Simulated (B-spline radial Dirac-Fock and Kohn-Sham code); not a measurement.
**Elastic scattering of 640 eV electrons by neutral tennessine**

Level of theory: relativistic (Dirac) partial waves in the static field of the Dirac-Fock atom with Furness-McCarthy exchange, without polarisation or absorption potentials; an atomic code on a B-spline grid.

```csv
θ (°),dσ/dΩ (Å²/sr),Sherman function
0,61.1,0.000
10,9.43,-0.008
20,0.730,-0.035
30,0.586,0.103
40,0.284,0.170
50,0.0127,-0.556
60,0.152,-0.118
70,0.223,0.030
80,0.0661,0.180
90,0.0140,-0.850
100,0.102,-0.312
110,0.0871,-0.299
120,0.00736,-0.732
130,0.0363,0.295
140,0.0809,0.166
150,0.0208,0.256
160,0.0308,-0.147
170,0.233,-0.029
180,0.372,0.000
```

Q: What integrated cross sections go with this distribution?

A: The total elastic cross section is 4.68 Å², the first transport cross section 0.989 Å² and the second, weighted with (3/2) sin²θ, 1.33 Å². The mean deflection is ⟨1 − cos θ⟩ = 0.212, and 8.1 % of the collisions scatter beyond 90°.

On this grid of angles the cross section has minima near 50°, 90°, 120°, 150°, from interference among the few low partial waves with large phase shifts.

Phase shifts modulo π (rad) for κ = −1 to −5: -1.002, -0.618, 0.124, 0.704, 1.189.

Values without a named source are computed, but for edge energies of neutral atoms, which are taken from tables.
